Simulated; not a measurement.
Program: an electronic-structure code.

Input file:

```yaml
crystal:
  periodic: [false, false, false]
  atoms:
    - { symbol: Si, position_ang: [-1.04344, -0.379873, -0.362987] }
    - { symbol: Si, position_ang: [0.67293, -1.514767, 0.781871] }
    - { symbol: H, position_ang: [-1.834474, -1.413697, -1.118067] }
    - { symbol: H, position_ang: [-1.962878, 0.243859, 0.648713] }
    - { symbol: C, position_ang: [-0.3475, 0.93111, -1.550119] }
    - { symbol: H, position_ang: [1.091511, 1.280714, 1.880894] }
    - { symbol: Cl, position_ang: [0.777896, 2.543917, 1.929786] }
    - { symbol: H, position_ang: [1.480143, -0.567981, 1.641858] }
    - { symbol: H, position_ang: [0.144649, -2.579899, 1.699474] }
    - { symbol: H, position_ang: [1.649185, -2.145806, -0.170476] }
    - { symbol: H, position_ang: [0.194361, 1.712686, -0.99254] }
    - { symbol: H, position_ang: [-1.166808, 1.414078, -2.109868] }
    - { symbol: H, position_ang: [0.344624, 0.47566, -2.278538] }
magnetization:
  spin_polarized: true
  initial_magnetization: 1
basis:
  gaussian: { orbitals: "6-31G*" }
hamiltonian:
  xc: revpbe
  dispersion: d4
neb:
  order_check: false
  images: 7
  f_tol: 0.03
  max_iterations: 8
  spring: { min: 2.0, max: 10.0 }
  final_atoms:
    - { symbol: Si, position_ang: [-1.54726614, 0.87130757, -0.07780376] }
    - { symbol: Si, position_ang: [1.52952325, -1.64825018, 1.10352599] }
    - { symbol: H, position_ang: [-1.45671354, -0.49821598, 0.52220135] }
    - { symbol: H, position_ang: [-2.95755223, 1.12261611, -0.51945361] }
    - { symbol: C, position_ang: [-0.32890909, 1.09400234, -1.49622495] }
    - { symbol: H, position_ang: [1.46414589, -0.18734081, 1.43010753] }
    - { symbol: Cl, position_ang: [-1.11727014, 2.24550385, 1.44260453] }
    - { symbol: H, position_ang: [2.88317649, -2.1841844, 1.46493072] }
    - { symbol: H, position_ang: [0.47354277, -2.38617671, 1.87011315] }
    - { symbol: H, position_ang: [1.30074593, -1.83786997, -0.36724065] }
    - { symbol: H, position_ang: [-0.4078223, 2.10824044, -1.92300131] }
    - { symbol: H, position_ang: [-0.54271952, 0.36209742, -2.2966189] }
    - { symbol: H, position_ang: [0.70731762, 0.93827131, -1.15313908] }
  initial_path:
    images:
      - { positions_ang: [[-1.04344, -0.379873, -0.362987], [0.67293, -1.514767, 0.781871], [-1.834474, -1.413697, -1.118067], [-1.962878, 0.243859, 0.648713], [-0.3475, 0.93111, -1.550119], [1.091511, 1.280714, 1.880894], [0.777896, 2.543917, 1.929786], [1.480143, -0.567981, 1.641858], [0.144649, -2.579899, 1.699474], [1.649185, -2.145806, -0.170476], [0.194361, 1.712686, -0.99254], [-1.166808, 1.414078, -2.109868], [0.344624, 0.47566, -2.278538]] }
      - { positions_ang: [[-0.98061957, -0.23469153, -0.26270133], [0.74041642, -1.49547067, 0.85504833], [-1.68564143, -1.33614643, -0.97723681], [-1.96360572, 0.32111022, 0.69229433], [-0.34813845, 0.97651514, -1.55403994], [0.95917213, 1.05876039, 1.68713839], [0.63043376, 2.43243482, 1.77949384], [1.59264508, -0.77609327, 1.76868427], [0.09013749, -2.53636082, 1.63993647], [1.6411845, -2.0786363, -0.16323679], [0.15371794, 1.81239662, -1.09402097], [-1.184941, 1.35967659, -2.12780671], [0.35543785, 0.49650623, -2.24355212]] }
      - { positions_ang: [[-0.91779915, -0.08951006, -0.16241566], [0.80790284, -1.47617435, 0.92822567], [-1.53680887, -1.25859586, -0.83640661], [-1.96433345, 0.39836145, 0.73587566], [-0.34877689, 1.02192029, -1.55796088], [0.82683327, 0.83680679, 1.49338279], [0.48297152, 2.32095264, 1.62920169], [1.70514715, -0.98420555, 1.89551055], [0.03562599, -2.49282264, 1.58039895], [1.63318399, -2.01146661, -0.15599758], [0.11307488, 1.91210725, -1.19550193], [-1.20307399, 1.30527519, -2.14574542], [0.3662517, 0.51735247, -2.20856623]] }
      - { positions_ang: [[-0.85497872, 0.05567141, -0.06212999], [0.87538927, -1.45687802, 1.001403], [-1.3879763, -1.18104529, -0.69557642], [-1.96506117, 0.47561267, 0.779457], [-0.34941534, 1.06732543, -1.56188181], [0.6944944, 0.61485318, 1.29962718], [0.33550928, 2.20947046, 1.47890953], [1.81764923, -1.19231782, 2.02233682], [-0.01888552, -2.44928446, 1.52086142], [1.62518349, -1.94429691, -0.14875837], [0.07243182, 2.01181787, -1.2969829], [-1.22120699, 1.25087378, -2.16368412], [0.37706555, 0.5381987, -2.17358035]] }
      - { positions_ang: [[-0.79215829, 0.20085288, 0.03815568], [0.94287569, -1.4375817, 1.07458034], [-1.23914374, -1.10349473, -0.55474623], [-1.9657889, 0.5528639, 0.82303833], [-0.35005378, 1.11273057, -1.56580275], [0.56215553, 0.39289957, 1.10587157], [0.18804704, 2.09798828, 1.32861738], [1.9301513, -1.40043009, 2.1491631], [-0.07339702, -2.40574628, 1.46132389], [1.61718299, -1.87712721, -0.14151916], [0.03178876, 2.1115285, -1.39846386], [-1.23933999, 1.19647238, -2.18162283], [0.3878794, 0.55904493, -2.13859446]] }
      - { positions_ang: [[-0.98093525, 0.36846655, 0.00916582], [1.08953758, -1.49024882, 1.08181675], [-1.29353619, -0.95217504, -0.28550933], [-2.21372973, 0.69530195, 0.48741535], [-0.34476761, 1.10804852, -1.5484083], [0.78765312, 0.24783948, 1.18693056], [-0.13828225, 2.13486717, 1.35711417], [2.1684076, -1.59636867, 1.978105], [0.06333793, -2.40085389, 1.56352121], [1.53807372, -1.8673129, -0.19794953], [-0.078114, 2.11070648, -1.52959823], [-1.06518487, 0.98787864, -2.21037185], [0.46773896, 0.65385153, -1.89223062]] }
      - { positions_ang: [[-1.16971222, 0.53608022, -0.01982404], [1.23619947, -1.54291594, 1.08905316], [-1.34792864, -0.80085535, -0.01627244], [-2.46167056, 0.83774, 0.15179236], [-0.33948144, 1.10336646, -1.53101385], [1.01315071, 0.10277938, 1.26798955], [-0.46461155, 2.17174607, 1.38561096], [2.4066639, -1.79230725, 1.80704691], [0.20007287, -2.39596149, 1.66571852], [1.45896446, -1.85749859, -0.25437991], [-0.18801677, 2.10988447, -1.66073259], [-0.89102975, 0.7792849, -2.23912087], [0.54759851, 0.74865812, -1.64586677]] }
      - { positions_ang: [[-1.35848918, 0.7036939, -0.0488139], [1.38286136, -1.59558306, 1.09628957], [-1.40232109, -0.64953567, 0.25296445], [-2.7096114, 0.98017806, -0.18383062], [-0.33419526, 1.0986844, -1.5136194], [1.2386483, -0.04228071, 1.34904854], [-0.79094085, 2.20862496, 1.41410774], [2.64492019, -1.98824582, 1.63598881], [0.33680782, -2.3910691, 1.76791584], [1.3798552, -1.84768428, -0.31081028], [-0.29791953, 2.10906245, -1.79186695], [-0.71687464, 0.57069116, -2.26786988], [0.62745807, 0.84346472, -1.39950293]] }
      - { positions_ang: [[-1.54726614, 0.87130757, -0.07780376], [1.52952325, -1.64825018, 1.10352599], [-1.45671354, -0.49821598, 0.52220135], [-2.95755223, 1.12261611, -0.51945361], [-0.32890909, 1.09400234, -1.49622495], [1.46414589, -0.18734081, 1.43010753], [-1.11727014, 2.24550385, 1.44260453], [2.88317649, -2.1841844, 1.46493072], [0.47354277, -2.38617671, 1.87011315], [1.30074593, -1.83786997, -0.36724065], [-0.4078223, 2.10824044, -1.92300131], [-0.54271952, 0.36209742, -2.2966189], [0.70731762, 0.93827131, -1.15313908]] }
```

Command:

```bash
$ dft run input.yaml --threads 2 --pin off --max-ram 3072MiB --backend cpu --events-out ev --progress --plain --runs-dir out
```

What does the program answer?

The input was rejected before any iteration.

```
Error: a molecule whose nuclei and cores have a total charge of 60 cannot have a net charge of 0 together with 1 unpaired electrons
```

Timing: the revPBE-D4/6-31G* path search behind this (13 atoms in its input) lasted 0.03 s of wall time on 2 threads of Intel Xeon Platinum 8488C (Sapphire Rapids), with a peak memory of 0.051 GiB. The host was shared with other jobs. The program was a development build.
